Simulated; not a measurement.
A set of 12 reactions (group exchange), with CCSD(T)/CBS values in kJ/mol:

```
                                                                                      reaction      ΔE
                          `[SeH]C1C[SiH2]1` + `O[SiH](O)F` → `O[Si](O)(F)[SeH]` + `C1C[SiH2]1`   -96.4
                                        `C[CH](F)[SnH2][F]` + `C#C` → `C#CC(C)F` + `[F][SnH3]`    -5.8
    `C[Se]C(F)(F)F` + `C[O][Ge]([CH3])([OH])[Cl]` → `C[O][Ge]([CH3])([Cl])[Se]C` + `OC(F)(F)F`   -47.0
                                                             `C[Te]BF` + CH₄ → `CB[Te]C` + H–F   116.1
                                         `CB(Cl)OC(C)=O` + `BC(C)C` → `CBC(C)C` + `CC(=O)OBCl`     0.6
`[NH2][GeH]([F])[SiH3]` + `F[C@H]1O[C@@H]1Cl` → `[NH2][GeH]([F])[Cl]` + `F[C@H]1O[C@H]1[SiH3]`  -114.0
                    `[SiH3][SiH2][O][SnH3]` + `C[SiH2]F` → `C[SiH](F)[SnH3]` + `O[SiH2][SiH3]`    23.4
        `NC(F)([SiH3])[SiH3]` + `F[SiH]([SiH3])Cl` → `F[Si]([SiH3])([SiH3])Cl` + `NC(F)[SiH3]`   -17.6
                                                          `CNCC=S` + CH₃SH → `S=CCCS` + CH₃NH₂   -24.8
                       `FC[SiH]([SiH3])[SiH3]` + `[AlH3]` → `[AlH2][SiH]([SiH3])[SiH3]` + `CF`   -51.1
                                                `C[CH](N)[GaH2]` + `CC` → `CCC(C)N` + `[GaH3]`     5.9
                                        `CBSCN` + `[CH3][AlH][OH]` → `C[BH][AlH][OH]` + `CSCN`   189.3
```

Gas-phase electronic energies from the program, PBE0-D4/def2-TZVP geometries. CBS: MP2 limit from def2 TZ/QZ plus the TZ coupled-cluster correction, frozen cores. This one scheme is used for every species. DFT in def2-TZVPP. B3LYP here is the variant with VWN-RPA as its local correlation; programs differ in this. def2 core potentials past Kr. For Ga, Ge, Se, Sn, Te outer-core shells are correlated without core-valence functions, which leaves a few kJ/mol of doubt a bond. Scalar relativity is left out up to krypton. Each species was taken in one conformer, which may not be the lowest. Close contacts that the SMILES don't draw, and that count in the energies: Ga···N 2.54 Å in `C[CH](N)[GaH2]`.

(1) Give the mean, mean absolute and largest difference (level minus CCSD(T)/CBS, kJ/mol) for: r2SCAN-D4, ωB97X-V, B2PLYP, PBE, r2SCAN, PBE0, B3LYP, HF/def2-TZVPP, MP2/def2-TZVPP, SCS-MP2/def2-TZVPP, CCSD/def2-TZVPP, HF/def2-QZVPP, MP2/def2-QZVPP, HF/CBS(def2). (Estimate.)

The largest T1 diagnostic in the set is 0.014, for `CC(=O)OBCl` (customary mark 0.02).

CCSD(T)/CBS is a level of theory with its own doubt, and the functionals carry their triple-zeta basis error, so these figures describe this set and don't rank the functionals.

## Answers

(1) Computed: 
```csv
level,mean,mean absolute,largest
r2SCAN-D4,0.3,5.9,13.5
ωB97X-V,-0.3,5.0,-12.2
B2PLYP,1.8,3.7,15.9
PBE,-0.7,8.8,21.2
r2SCAN,0.5,6.1,14.9
PBE0,-3.7,7.7,-17.7
B3LYP,2.0,5.9,21.6
HF/def2-TZVPP,-2.7,13.5,27.2
MP2/def2-TZVPP,0.3,4.4,11.1
SCS-MP2/def2-TZVPP,1.4,5.4,9.8
CCSD/def2-TZVPP,-1.0,3.7,-9.7
HF/def2-QZVPP,-2.3,13.6,-27.6
MP2/def2-QZVPP,0.6,3.3,9.9
HF/CBS(def2),-2.2,13.6,-27.7
```

Wall times of runs on species here (2 to 16 atoms): PBE0-D4/def2-TZVPP single point (48 runs), 0.15 to 16 s each on 2 to 4 threads, plus one NVIDIA H100 GPU for 4 of the runs; r2SCAN-D4/def2-TZVPP single point (48 runs), 0.5 to 15 s each on 2 to 4 threads, plus one NVIDIA H100 GPU for 4 of the runs; CCSD(T)/def2-QZVPP single point (9 runs), 0.75 s to 4.8 min each on 2 to 4 threads, plus one NVIDIA H100 GPU for one of the runs; MP2/def2-QZVPP single point (39 runs), 3.2 to 57 s each on 2 to 4 threads, plus one NVIDIA H100 GPU for 6 of the runs; CCSD(T)/def2-TZVPP single point (48 runs), 0.25 s to 11 min each on 2 to 4 threads, plus one NVIDIA H100 GPU for 9 of the runs; PBE0-D4/def2-TZVP vibrational analysis (33 runs), 1.2 s to 20 min each on 2 to 4 threads, plus one NVIDIA H100 GPU for 3 of the runs. They ran on various AMD EPYC, Arm Neoverse and Intel Xeon processors (where recorded). Some hosts and some GPUs were shared with other jobs. The program was a development build.
